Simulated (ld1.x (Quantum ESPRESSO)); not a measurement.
# What one change does to a pseudopotential (Ra, TM)

Ra, norm-conserving Troullier–Martins (Kleinman–Bylander form), made with ld1.x (Quantum ESPRESSO) 7.5 (LDA (PZ), scalar-relativistic). Core [Rn], reference 6d0 7s1.75 7p0.25. Waves: 7p (bound): rc 3.50 bohr; 6d (bound, empty): rc 4.20 bohr; 7s (bound): rc 2.90 bohr. Local part: the s channel. Core correction: a·sin(br)/r model core inside 2.95 bohr.

All-electron outer shells of the reference configuration (LDA (PZ), scalar-relativistic, ld1.x):

| shell | level (eV) | outermost node (bohr) | outermost maximum (bohr) |
| --- | --- | --- | --- |
| 6s | -35.54 | 0.86 | 1.51 |
| 6p | -17.05 | 0.98 | 1.84 |
| 7s | -3.63 | 1.99 | 4.00 |
| 6d | -1.68 | 1.22 | 3.00 |
| 7p | -1.24 | 2.56 | 5.74 |

Change: all radii but the core radius scaled by about 1.18 (s 3.42, p 4.12, d 4.96 bohr).

Cutoffs: the cutoffs (Ry, on a coarse ladder) from which the occupation-weighted sum of valence levels, in a spherical-Bessel basis at the reference potential, stays within 10 and 1 mRy of its value at 400 Ry; they do not see the model core or the augmentation charge, which bear on the density cutoff. Errors are all-electron minus pseudo energies relative to the spin-unpolarised reference configuration.

Task: Predict the effect on cutoff, ghosts and configuration errors.

Result: The potential gets softer (12 Ry and 25 Ry → 6 Ry and 10 Ry); the bound ghost in p disappears; of the 9 tests that both files solve, the error grows in 6 and shrinks in 1 by more than 15 % and 0.3 meV (median size 1.9 → 4.5 meV). A larger radius leaves more room for a smooth pseudo-wave, so fewer plane waves are needed.

```csv
quantity,base,changed
"cutoff, loose",12 Ry,6 Ry
"cutoff, tight",25 Ry,10 Ry
loose cutoff by channel (10 mRy a level),"p 18 Ry, s 8 Ry","p 6 Ry, s 6 Ry"
bound ghosts,p,none
"error for 6d0 7s2 7p0, meV [ΔE -0.60 eV]",0.0,-0.4
"error for 6d0 7s1 7p0, meV [ΔE 5.05 eV]",+0.1,-7.9
"error for 6d0 7s1.5 7p0, meV [ΔE 1.66 eV]",+0.4,-0.7
"error for 6d0 7s1 7p1, meV [ΔE 1.85 eV]",-1.9,-4.5
"error for 6d0 7s0 7p1, meV [ΔE 8.24 eV]",-33,-26
"error for 6d0 7s0 7p2, meV [ΔE 4.48 eV]",-20,-26
"error for 6d0.5 7s1.5 7p0, meV [ΔE 0.40 eV]",-2.6,-4.5
"error for 6d0 7s1.75 7p0.25 (spin-polarised), meV [ΔE -0.02 eV]",+0.3,+0.2
"error for 6d0 7s1 7p0 (spin-polarised), meV [ΔE 4.91 eV]",-2.9,-11
```

 A true bound ghost makes a file unfit for plane-wave use even where its test errors are small: the radial tests pick states by their node count and pass the ghost by.

Of two timed runs behind this, the shorter needed 1.9 s of wall time and the longer 2.8 s, on one thread (processor not recorded).
